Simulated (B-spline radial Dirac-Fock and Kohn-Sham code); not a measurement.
**Binding energies of Po⁴⁹⁺**

System: Po⁴⁹⁺, configuration [Ar] 3d10 4s2 4p5; nuclear rms radius 5.5628 fm (A = 209).

The computed values come from a radial atomic solver: Dirac-Fock ΔSCF + Breit + QED. Correlation energy is missing from these numbers. Energies are counted from the vacuum level. Not every subshell is listed.

All terms are in eV, carry their sign (relaxation lowers the binding energy) and add up to the binding energy; ⟨r⟩ is the mean radius of the orbital in the initial state.

```
subshell  −ε (Koopmans)  relaxation    Breit  self-energy  vacuum polarisation  binding energy  ⟨r⟩ (bohr)
       K        96307.7      -60.63  -353.04      -238.39                52.55         95708.1       0.016
      L1        19626.8      -23.69   -42.83       -36.83                 7.71         19531.2       0.065
      L2        18939.7      -28.42   -69.48        -1.76                 0.61         18840.7       0.053
      M1         6665.6       -5.18    -9.12        -8.87                 1.82               ?       0.165
      M2         6362.9       -5.99   -14.75        -0.63                 0.16          6341.7       0.156
      M4         5303.8       -6.72    -6.85         0.60                -0.09          5290.8       0.149
      M5         5181.4       -6.24    -4.67         0.28                -0.08          5170.7       0.153
      N1         3136.9       -0.64    -2.97        -2.88                 0.59          3131.1       0.333
    N2,3         2872.1       -0.65    -3.28        -0.25                 0.00          2867.9       0.351
```

Task: Which binding energy belongs in the row of M1?

Result: 6644.3 eV, the sum of the terms in that row (to rounding).

For the deepest level, K (1s), the Breit terms make up -0.369 % of the binding energy, QED -0.194 % and orbital relaxation -0.063 %.

Spin-orbit splittings: 3d 120.1 eV.

Going to the tabulated ground configuration of the next ion removes an electron from N2,3 (4p), computed at 2867.9 eV. NIST lists 2803 ± 4 eV as the ionisation energy of this species (theoretical), -64.92 eV from the computed value. Where a p, d or f shell is open in either ion the computed value averages over both j values and all terms, while the table refers to the lowest levels; that difference holds spin-orbit splitting (largest in heavy or highly charged ions), term energies where several electrons share open shells, and correlation, and it can reach 10 % or more.
